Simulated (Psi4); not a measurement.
Psi4 was given this input:
```
memory 2 GB

molecule {
0 2
  C    -0.57340588   -1.04248401   -0.84747629
  N     0.22580332   -0.27232099   -0.07484776
  C     1.57408486   -0.72022017    0.18317111
  C    -0.22793319    0.90634106    0.45338122
  O    -1.34568634    1.34977580    0.28262936
  H    -0.19354223   -1.95873990   -1.24751590
  H    -1.57037703   -0.70052078   -1.03182152
  H     1.56102399   -1.68796428    0.68836733
  H     2.08952465    0.00057103    0.81554840
  H     2.12384536   -0.82477924   -0.75424729
  H     0.53791799    1.41765245    1.05811220
}

set basis def2-tzvpp
set reference uhf

energy('scf')
print_variables()
```

Task: What does this run give for the <S^2>, dipole moment, total energy, number of basis functions, nuclear repulsion energy?

Result: 
| Quantity | Value |
|---|---|
| <S^2> | 0.777 |
| dipole moment | 4.42 D |
| total energy | -246.4651 Eh |
| number of basis functions | 239 |
| nuclear repulsion energy | 174.4209 Eh |

These values belong to the state on which the SCF converged, which isn't shown to be the lowest.

Task: Roughly what does it cost on one core?

Result: roughly 16 core-seconds.
